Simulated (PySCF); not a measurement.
Isomers of C6H9NSSi, one GFN2-xTB conformer each. Single-point energies are computed at PBE0/pcSseg-1 (PySCF, gas phase, no added dispersion term), electronic only.

Problem. Rank them by PBE0/pcSseg-1 energy, lowest first (kcal/mol).
A. `[SiH3:1][NH:2][C:3](=[S:4])[C:5]#[C:6][CH:7]1[CH2:8][CH2:9]1` with Si1–N2–C3–S4 -1°
B. `[CH3:1][C:2](=[S:3])[SiH2:4][n:5]1[cH:6][cH:7][cH:8][cH:9]1` with C1–C2–Si4–N5 48°, C2–Si4–N5–C6 -144°
C. `[CH:1]#[C:2][C:3](=[C:4]=[S:5])[SiH2:6][N:7]([CH3:8])[CH3:9]` with C2–C3–Si6–N7 120°, C3–Si6–N7–C8 -39°

Solution. B (0.0), A (40.0), C (59.2).

As drawn, the lowest has an aromatic ring, which the highest lacks; the highest has a C≡C bond, cumulated double bonds and a C=C bond outside aromatic rings, which the lowest lacks. GFN2-xTB itself gives, in the same order: 0.0, 22.9, 51.4. Both levels put the same isomer lowest; measured from each level's own lowest isomer, the values differ by up to 17.1 kcal/mol ([SiH3]NC(=S)C#CC1CC1: 22.9 against 40.0).

Problem. Which frontier levels, dipoles and rotational constants go with these structures?

Solution. 
| SMILES | HOMO (eV, PBE0/pcSseg-1) | LUMO (eV) | dipole (D) | A, B, C (MHz) |
| --- | --- | --- | --- | --- |
| CC(=S)[SiH2]n1cccc1 | -6.43 | -2.68 | 1.61 | 2865, 630.5, 591.6 |
| [SiH3]NC(=S)C#CC1CC1 | -6.31 | -1.76 | 4.17 | 3376, 443.9, 406.7 |
| C#CC(=C=S)[SiH2]N(C)C | -6.40 | -2.28 | 1.87 | 1242, 873.7, 609.6 |

Cost: 3 timed runs behind this (PBE0/pcSseg-1 NMR shielding; inputs of 18 atoms) took 62 s to 2 min of wall time each, on one thread of Arm Neoverse V1 or Intel Xeon at 2.5 GHz. The hosts were shared with other jobs, which can slow a run.
